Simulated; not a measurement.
## Cost against result

Saddle point of CH₈AlNS, closed shell (AlH₃S ([AlH2][SH]) + CH₅N ([CH3][NH2]) → CH₆AlN ([CH3][NH][AlH2]) + H₂S (still joined by a long Al–S bond); bonds formed: S2–H5; dative contacts that become bonds: Al1–N6; bonds broken: H5–N6; bonds weakened to dative contacts: Al1–S2), PBE0-D4/def2-TZVP structure:

```xyz
12
angstrom
Al -0.9306 -1.1518 0.0231
S 0.7168 -1.3292 1.9741
H -0.2329 -2.0153 -1.1141
H -2.3082 -1.5055 0.7266
H 0.4128 -0.0627 1.3902
N -0.5114 0.6446 0.0170
C 0.3780 1.2824 -0.9370
H 1.7769 -1.4959 1.1656
H -1.2048 1.2935 0.3641
H 0.9389 2.1105 -0.4890
H -0.1443 1.6742 -1.8183
H 1.1086 0.5551 -1.3021
```

Barriers are electronic and count from the start structure reached by relaxing down the imaginary mode.

Basis: as named in each row; cores frozen in the correlated methods. B3LYP uses VWN-RPA correlation. Extrapolation: Hartree–Fock as exp(−7.88 √X), correlation as X^−2.97.

Times are rough, for one single point on 4 threads of a shared host (Arm Neoverse V1).

The estimate by CCSD(T) at an estimated basis limit (MP2 extrapolated from triple and quadruple zeta, plus CCSD(T) − MP2 in triple zeta) is 34.88 kcal/mol.

```tsv
method	basis	time (s)	barrier (kcal/mol)	method less estimate
HF	STO-3G	under 1	35.70	0.82
PBE-D4	STO-3G	under 1	15.58	-19.30
SPW92	def2-SVP	under 1	26.54	-8.34
B3LYP-D4	6-31G	under 1	39.62	4.74
PBE-D4	def2-SVP	under 1	28.26	-6.62
PBE0-D4	def2-SVP	under 1	32.14	-2.74
SPW92	def2-TZVPP	1	27.22	-7.66
PBE-D4	def2-TZVPP	2	28.93	-5.95
BLYP-D4	def2-TZVPP	2	28.97	-5.91
B3LYP-D4	def2-TZVPP	2	32.04	-2.84
BHLYP-D4	def2-TZVPP	3	36.21	1.33
PBE0-D4	def2-TZVPP	3	32.66	-2.22
CAM-B3LYP-D4	def2-TZVPP	3	33.52	-1.36
CCSD(T)	def2-SVP	3	34.44	-0.44
wB97M-V	def2-SVP	4	33.12	-1.76
r2SCAN-D4	def2-TZVPP	5	31.75	-3.13
r2SCAN0-D4	def2-TZVPP	5	34.26	-0.62
RPA on PBE	def2-TZVPP	5	33.31	-1.57
B2PLYP	def2-TZVPP	6	33.22	-1.66
PBE-QIDH	def2-TZVPP	6	34.88	0.00
wB97X-V	def2-TZVPP	8	34.71	-0.17
wB97M-V	def2-TZVPP	8	34.17	-0.71
B97M-V	def2-TZVPP	10	33.90	-0.98
MP2	def2-QZVPP	22	34.09	-0.79
CCSD(T)	def2-TZVPP	110	34.62	-0.26
```

All methods are single points on the PBE0-D4 structures.

The T1 diagnostic stays at or below 0.012.

Labels in which every atom is bracketed show which atoms are joined, not bond orders.
